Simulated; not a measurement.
One change: `BNCOC=C` becomes `C=COCCCl`.

PBE0-D4/def2-TZVP geometries, multiplicity 1. Each molecule was computed in one conformer, which needn't be the lowest.

```json
{"property": "HOMO–LUMO gap (PBE/def2-TZVPP) / eV", "`BNCOC=C`": "4.66"}
{"property": "HOMO–LUMO gap (B3LYP/def2-TZVPP) / eV", "`BNCOC=C`": "6.38"}
{"property": "HOMO energy (ωB97M-V/def2-TZVPP) / eV", "`BNCOC=C`": "-9.19"}
{"property": "HOMO–LUMO gap (ωB97M-V/def2-TZVPP) / eV", "`BNCOC=C`": "10.93"}
{"property": "LUMO energy (PBE/def2-TZVPP) / eV", "`BNCOC=C`": "-1.08"}
{"property": "size of the dipole moment (ωB97M-V/def2-TZVPP) / D", "`BNCOC=C`": "1.54"}
```

Q: Give the same properties after the change, and the shifts. (Estimate.)

A: Computed: 
| property | `C=COCCCl` | shift |
| --- | --- | --- |
| HOMO–LUMO gap (PBE/def2-TZVPP) / eV | 5.33 | 0.67 |
| HOMO–LUMO gap (B3LYP/def2-TZVPP) / eV | 7.17 | 0.79 |
| HOMO energy (ωB97M-V/def2-TZVPP) / eV | -9.24 | -0.05 |
| HOMO–LUMO gap (ωB97M-V/def2-TZVPP) / eV | 11.83 | 0.90 |
| LUMO energy (PBE/def2-TZVPP) / eV | -0.43 | 0.65 |
| size of the dipole moment (ωB97M-V/def2-TZVPP) / D | 1.05 | -0.49 |

With PBE0 the HOMO falls by 0.05 eV and the LUMO rises by 0.77 eV, so the gap widens by about 0.82 eV. PBE moves the HOMO by -0.02 eV and ωB97M-V by -0.05 eV. Dipoles are sizes alone; their direction can turn.

B3LYP here is the variant with VWN-RPA as its local correlation; programs differ in this.

Positive LUMOs are unbound, so they and the gaps depend on the basis.

Wall-clock times of runs on species here (13 to 14 atoms): PBE0-D4/def2-TZVPP single point (2 runs), 2.5 to 10 s each on 2 to 4 threads, plus one NVIDIA H100 GPU for one of the runs; PBE0-D4/def2-TZVP relaxation (2 runs), 12 to 20 s each on 2 to 4 threads, plus one NVIDIA H100 GPU for one of the runs. They ran on AMD EPYC 7R13 or Intel Xeon Platinum 8488C. The hosts and some GPUs were shared with other jobs. The program was a development build.
